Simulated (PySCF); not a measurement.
C2H3BCl2FN (SMILES CC#N.FB(Cl)Cl), singlet, at a GFN2-xTB geometry, with bond 2-1 at 1.4 times its length; PySCF with SA2-CASSCF(6,5)/STO-3G.

Here is a job for PySCF.
```python
from pyscf import gto, scf, mcscf
import numpy

mol = gto.M(
    atom='''
B    -0.13841066   -0.07640765    0.77065541
F    -0.39956988    0.91601690    2.34748703
Cl    1.40529043   -1.06485352    0.76470873
Cl   -1.61990646   -1.01097017    0.22988858
C     0.52847452    1.73176430   -2.79208491
C     0.28487835    1.27654577   -1.47621030
N     0.08706148    0.91349783   -0.40432327
H    -0.35411500    1.54784128   -3.40633945
H     1.37933377    1.18730327   -3.20480947
H     0.75033595    2.79934766   -2.78292133
''',
    basis='sto-3g',
    verbose=4,
)

mf = scf.RHF(mol)
mf.kernel()
mc = mcscf.CASSCF(mf, 5, 6)
mc.fix_spin_(ss=0.0)
mc = mc.state_average_([0.5, 0.5])
mc.kernel()
```

Problem. Write the output that PySCF gives for this input, abridged.

Solution. 
```
PySCF version 2.14.0

[INPUT] verbose = 4
[INPUT] num. atoms = 10
[INPUT] num. electrons = 70
[INPUT] charge = 0
[INPUT] spin (= nelec alpha-beta = 2S) = 0
[INPUT] symmetry False subgroup None
[INPUT] Mole.unit = angstrom
[INPUT] Symbol           X                Y                Z      unit          X                Y                Z       unit  Magmom
[...]
nuclear repulsion = 386.81072571673
number of shells = 28
number of NR pGTOs = 138
number of NR cGTOs = 46
basis = sto-3g
ecp = {}

******** <class 'pyscf.scf.hf.RHF'> ********
method = RHF
initial guess = minao
damping factor = 0
level_shift factor = 0
DIIS = <class 'pyscf.scf.diis.CDIIS'>
diis_start_cycle = 1
diis_space = 8
diis_damp = 0
SCF conv_tol = 1e-09
SCF conv_tol_grad = None
SCF max_cycles = 50
direct_scf = True
direct_scf_tol = 1e-13
Set gradient conv threshold to 3.16228e-05
Initial guess from minao.
init E= -1162.04648496129
[...]
cycle= 1 E= -1161.58135027912  delta_E= 0.465  |g|= 0.682  |ddm|= 4.06
[...]
cycle= 2 E= -1161.81158490177  delta_E= -0.23  |g|= 0.385  |ddm|= 1.73
[...]
cycle= 3 E= -1161.85587901357  delta_E= -0.0443  |g|= 0.0785  |ddm|= 0.511
[...]
cycle= 4 E= -1161.85863720334  delta_E= -0.00276  |g|= 0.0488  |ddm|= 0.162
[...]
cycle= 5 E= -1161.85937920233  delta_E= -0.000742  |g|= 0.00533  |ddm|= 0.0704
[...]
cycle= 6 E= -1161.85939696252  delta_E= -1.78e-05  |g|= 0.00124  |ddm|= 0.0129
[...]
cycle= 7 E= -1161.85939800593  delta_E= -1.04e-06  |g|= 0.000367  |ddm|= 0.00313
[...]
cycle= 8 E= -1161.85939817108  delta_E= -1.65e-07  |g|= 0.000192  |ddm|= 0.00109
[...]
cycle= 9 E= -1161.85939823949  delta_E= -6.84e-08  |g|= 5.32e-05  |ddm|= 0.00102
[...]
cycle= 10 E= -1161.85939824379  delta_E= -4.3e-09  |g|= 9.05e-06  |ddm|= 0.000287
[...]
cycle= 11 E= -1161.85939824388  delta_E= -8.94e-11  |g|= 2.21e-06  |ddm|= 3.66e-05
[...]
Extra cycle  E= -1161.85939824388  delta_E= -4.09e-12  |g|= 1.12e-06  |ddm|= 4.77e-06
converged SCF energy = -1161.85939824388

******** <class 'pyscf.mcscf.addons.StateAverageCASSCF'> ********
CAS (3e+3e, 5o), ncore = 32, nvir = 9
max_cycle_macro = 50
max_cycle_micro = 4
conv_tol = 1e-07
conv_tol_grad = None
orbital rotation max_stepsize = 0.02
orbital rotation threshold for CI restart = 0.01
augmented hessian ah_max_cycle = 30
augmented hessian ah_conv_tol = 1e-12
augmented hessian ah_linear dependence = 1e-14
augmented hessian ah_level shift = 1e-08
augmented hessian ah_start_tol = 2.5
augmented hessian ah_start_cycle = 3
augmented hessian ah_grad_trust_region = 3
kf_trust_region = 3
kf_interval = 4
ci_response_space = 4
ci_grad_trust_region = 3
with_dep4 0
natorb = False
canonicalization = True
sorting_mo_energy = False
ao2mo_level = 2
internal_rotation = False
******** <class 'pyscf.mcscf.addons.StateAverageSpinPenaltyFCISolver'> ********
max. cycles = 50
conv_tol = 1e-08
davidson only = True
linear dependence = 1e-12
level shift = 0.001
max iter space = 12
nroots = 2
pspace_size = 400
spin = None
State-average over 2 states with weights [0.5, 0.5]
CASCI E = -1161.70247762046  S^2 = 0.0000000
Set conv_tol_grad to 0.000316228
macro iter   1 ( 21 JK    4 micro), CASSCF E = -1161.72184500889  dE = -1.93673884e-02  S^2 = 0.0000000
               |grad[o]|= 0.17  |ddm|=0.0234  |maxRot[o]|= 0.21
macro iter   2 ( 21 JK    4 micro), CASSCF E = -1161.72557385881  dE = -3.72884992e-03  S^2 = 0.0000000
               |grad[o]|=0.0601  |ddm|=0.657  |maxRot[o]|=0.283
macro iter   3 ( 21 JK    4 micro), CASSCF E = -1161.73026412884  dE = -4.69027003e-03  S^2 = 0.0000000
               |grad[o]|=0.0371  |ddm|=0.694  |maxRot[o]|=0.304
macro iter   4 ( 21 JK    4 micro), CASSCF E = -1161.74195966720  dE = -1.16955384e-02  S^2 = 0.0000000
               |grad[o]|=0.0306  |ddm|=0.701  |maxRot[o]|=0.271
macro iter   5 ( 21 JK    4 micro), CASSCF E = -1161.78010388823  dE = -3.81442210e-02  S^2 = 0.0000000
               |grad[o]|= 0.16  |ddm|=0.078  |maxRot[o]|=0.314
macro iter   6 ( 21 JK    4 micro), CASSCF E = -1161.81431076187  dE = -3.42068736e-02  S^2 = 0.0000000
               |grad[o]|=0.118  |ddm|=0.078  |maxRot[o]|=0.314
macro iter   7 ( 21 JK    4 micro), CASSCF E = -1161.82863133016  dE = -1.43205683e-02  S^2 = 0.0000000
               |grad[o]|=0.074  |ddm|=0.0443  |maxRot[o]|=0.184
macro iter   8 ( 21 JK    4 micro), CASSCF E = -1161.83320434016  dE = -4.57301000e-03  S^2 = 0.0000000
               |grad[o]|=0.0348  |ddm|=0.024  |maxRot[o]|=0.234
macro iter   9 ( 21 JK    4 micro), CASSCF E = -1161.83438805741  dE = -1.18371725e-03  S^2 = 0.0000000
               |grad[o]|=0.0246  |ddm|=0.022  |maxRot[o]|=0.269
macro iter  10 ( 21 JK    4 micro), CASSCF E = -1161.83488530699  dE = -4.97249578e-04  S^2 = 0.0000000
               |grad[o]|=0.0292  |ddm|=0.0125  |maxRot[o]|=0.204
macro iter  11 ( 17 JK    4 micro), CASSCF E = -1161.83506823000  dE = -1.82923013e-04  S^2 = 0.0000000
               |grad[o]|=0.0191  |ddm|=0.00409  |maxRot[o]|=0.0938
macro iter  12 ( 17 JK    4 micro), CASSCF E = -1161.83523966243  dE = -1.71432431e-04  S^2 = 0.0000000
               |grad[o]|=0.0164  |ddm|=0.00452  |maxRot[o]|=0.108
macro iter  13 (  7 JK    2 micro), CASSCF E = -1161.83536922062  dE = -1.29558194e-04  S^2 = 0.0000000
               |grad[o]|=0.0124  |ddm|=0.00208  |maxRot[o]|=0.0625
macro iter  14 ( 17 JK    4 micro), CASSCF E = -1161.83544100216  dE = -7.17815383e-05  S^2 = 0.0000000
               |grad[o]|=0.0133  |ddm|=0.00252  |maxRot[o]|=0.0873
macro iter  15 (  6 JK    2 micro), CASSCF E = -1161.83551945645  dE = -7.84542885e-05  S^2 = 0.0000000
               |grad[o]|=0.0108  |ddm|=0.00175  |maxRot[o]|=0.0484
macro iter  16 (  7 JK    2 micro), CASSCF E = -1161.83561111419  dE = -9.16577424e-05  S^2 = 0.0000000
               |grad[o]|=0.0108  |ddm|=0.00134  |maxRot[o]|=0.0699
macro iter  17 (  7 JK    2 micro), CASSCF E = -1161.83570606987  dE = -9.49556761e-05  S^2 = 0.0000000
               |grad[o]|=0.0119  |ddm|=0.00152  |maxRot[o]|=0.0699
[...]
macro iter  19 (  7 JK    2 micro), CASSCF E = -1161.83596447348  dE = -1.47646839e-04  S^2 = 0.0000000
               |grad[o]|=0.015  |ddm|=0.00234  |maxRot[o]|=0.0699
macro iter  20 (  7 JK    2 micro), CASSCF E = -1161.83615040300  dE = -1.85929522e-04  S^2 = 0.0000000
               |grad[o]|=0.0157  |ddm|=0.00302  |maxRot[o]|=0.0663
macro iter  21 ( 21 JK    4 micro), CASSCF E = -1161.83648766533  dE = -3.37262329e-04  S^2 = 0.0000000
               |grad[o]|=0.0126  |ddm|=0.00229  |maxRot[o]|=0.215
macro iter  22 ( 21 JK    4 micro), CASSCF E = -1161.83905677176  dE = -2.56910644e-03  S^2 = 0.0000000
               |grad[o]|=0.00768  |ddm|=0.0103  |maxRot[o]|=0.306
macro iter  23 ( 21 JK    4 micro), CASSCF E = -1161.84531340811  dE = -6.25663635e-03  S^2 = 0.0000000
               |grad[o]|=0.0118  |ddm|=0.00768  |maxRot[o]|=0.209
macro iter  24 ( 21 JK    4 micro), CASSCF E = -1161.85428441253  dE = -8.97100442e-03  S^2 = 0.0000000
               |grad[o]|=0.0222  |ddm|=0.0127  |maxRot[o]|=0.155
macro iter  25 ( 21 JK    4 micro), CASSCF E = -1161.86106759928  dE = -6.78318675e-03  S^2 = 0.0000000
               |grad[o]|=0.0274  |ddm|=0.0137  |maxRot[o]|=0.0972
macro iter  26 ( 20 JK    4 micro), CASSCF E = -1161.86271812918  dE = -1.65052990e-03  S^2 = 0.0000000
               |grad[o]|=0.0235  |ddm|=0.0202  |maxRot[o]|=0.0665
macro iter  27 ( 21 JK    4 micro), CASSCF E = -1161.86317446331  dE = -4.56334129e-04  S^2 = 0.0000000
               |grad[o]|=0.0177  |ddm|=0.0115  |maxRot[o]|=0.049
macro iter  28 ( 21 JK    4 micro), CASSCF E = -1161.86386686285  dE = -6.92399539e-04  S^2 = 0.0000000
               |grad[o]|=0.0159  |ddm|=0.00935  |maxRot[o]|=0.0413
macro iter  29 ( 21 JK    4 micro), CASSCF E = -1161.86395959677  dE = -9.27339181e-05  S^2 = 0.0000000
               |grad[o]|=0.014  |ddm|=0.00771  |maxRot[o]|=0.0376
macro iter  30 ( 18 JK    4 micro), CASSCF E = -1161.86479618500  dE = -8.36588228e-04  S^2 = 0.0000000
               |grad[o]|=0.0134  |ddm|=0.00596  |maxRot[o]|=0.0223
macro iter  31 ( 20 JK    4 micro), CASSCF E = -1161.86539022906  dE = -5.94044068e-04  S^2 = 0.0000000
               |grad[o]|=0.011  |ddm|=0.00417  |maxRot[o]|=0.0202
macro iter  32 ( 18 JK    4 micro), CASSCF E = -1161.86599694246  dE = -6.06713400e-04  S^2 = 0.0000000
               |grad[o]|=0.00892  |ddm|=0.00574  |maxRot[o]|=0.0507
macro iter  33 ( 20 JK    4 micro), CASSCF E = -1161.86646060349  dE = -4.63661026e-04  S^2 = 0.0000000
               |grad[o]|=0.00642  |ddm|=0.00576  |maxRot[o]|=0.0403
macro iter  34 ( 21 JK    4 micro), CASSCF E = -1161.86648458209  dE = -2.39786007e-05  S^2 = 0.0000000
               |grad[o]|=0.00173  |ddm|=0.00405  |maxRot[o]|=0.00848
macro iter  35 ( 21 JK    4 micro), CASSCF E = -1161.86648746232  dE = -2.88022852e-06  S^2 = 0.0000000
               |grad[o]|=0.00177  |ddm|=0.00232  |maxRot[o]|=0.00247
macro iter  36 ( 21 JK    4 micro), CASSCF E = -1161.86648839258  dE = -9.30261649e-07  S^2 = 0.0000000
               |grad[o]|=0.00119  |ddm|=0.00176  |maxRot[o]|=0.00159
macro iter  37 ( 21 JK    4 micro), CASSCF E = -1161.86648868802  dE = -2.95435484e-07  S^2 = 0.0000000
               |grad[o]|=0.0009  |ddm|=0.00144  |maxRot[o]|=0.000953
macro iter  38 ( 21 JK    4 micro), CASSCF E = -1161.86648879979  dE = -1.11773488e-07  S^2 = 0.0000000
               |grad[o]|=0.000804  |ddm|=0.00127  |maxRot[o]|=0.000564
macro iter  39 ( 21 JK    4 micro), CASSCF E = -1161.86648883595  dE = -3.61651473e-08  S^2 = 0.0000000
               |grad[o]|=0.00078  |ddm|=0.00112  |maxRot[o]|=0.000322
macro iter  40 ( 16 JK    3 micro), CASSCF E = -1161.86650709570  dE = -1.82597500e-05  S^2 = 0.0000000
               |grad[o]|=0.000776  |ddm|=0.000364  |maxRot[o]|=0.024
macro iter  41 ( 11 JK    2 micro), CASSCF E = -1161.86650786357  dE = -7.67869324e-07  S^2 = 0.0000000
               |grad[o]|=0.000697  |ddm|=4.25e-05  |maxRot[o]|=0.000322
macro iter  42 ( 21 JK    4 micro), CASSCF E = -1161.86650813501  dE = -2.71432100e-07  S^2 = 0.0000000
               |grad[o]|=0.000601  |ddm|=0.000784  |maxRot[o]|=0.000136
macro iter  43 ( 11 JK    2 micro), CASSCF E = -1161.86650806363  dE =  7.13787358e-08  S^2 = 0.0000000
               |grad[o]|=0.000563  |ddm|=5.04e-05  |maxRot[o]|=4.27e-05
macro iter  44 ( 14 JK    3 micro), CASSCF E = -1161.86654423315  dE = -3.61695199e-05  S^2 = 0.0000000
               |grad[o]|=0.000574  |ddm|=0.000727  |maxRot[o]|=0.0516
macro iter  45 ( 10 JK    2 micro), CASSCF E = -1161.86656083882  dE = -1.66056716e-05  S^2 = 0.0000000
               |grad[o]|=0.000515  |ddm|=0.000424  |maxRot[o]|=0.0255
macro iter  46 (  4 JK    1 micro), CASSCF E = -1161.86656286345  dE = -2.02462775e-06  S^2 = 0.0000000
               |grad[o]|=0.000492  |ddm|=0.000165  |maxRot[o]|=0.00244
macro iter  47 ( 21 JK    4 micro), CASSCF E = -1161.86656115824  dE =  1.70520775e-06  S^2 = 0.0000000
               |grad[o]|=0.001  |ddm|=0.00188  |maxRot[o]|=0.00391
macro iter  48 ( 21 JK    4 micro), CASSCF E = -1161.86658688404  dE = -2.57258048e-05  S^2 = 0.0000000
               |grad[o]|=0.0013  |ddm|=0.000229  |maxRot[o]|=0.0405
macro iter  49 ( 21 JK    4 micro), CASSCF E = -1161.86658672016  dE =  1.63882987e-07  S^2 = 0.0000000
               |grad[o]|=0.000506  |ddm|=0.000542  |maxRot[o]|=0.000607
macro iter  50 ( 19 JK    3 micro), CASSCF E = -1161.86661068747  dE = -2.39673072e-05  S^2 = 0.0000000
               |grad[o]|=0.000452  |ddm|=0.000691  |maxRot[o]|=0.0453
1-step CASSCF not converged,  50 macro (868 JK 174 micro) steps
CASSCF canonicalization
Density matrix diagonal elements [1.53344619 1.92419529 1.83970456 0.61010565 0.09254831]
CASSCF energy = -1161.86661068747
CASCI E = -1161.86661068747  E(CI) = -8.92894302525610  S^2 = 0.0000000
CASCI state-averaged energy = -1161.86661068747
CASCI energy for each state
  State 0 weight 0.5  E = -1161.9489615264 S^2 = 0.0000000
  State 1 weight 0.5  E = -1161.78425984853 S^2 = 0.0000000
```

The run did not converge; its last values are not results.
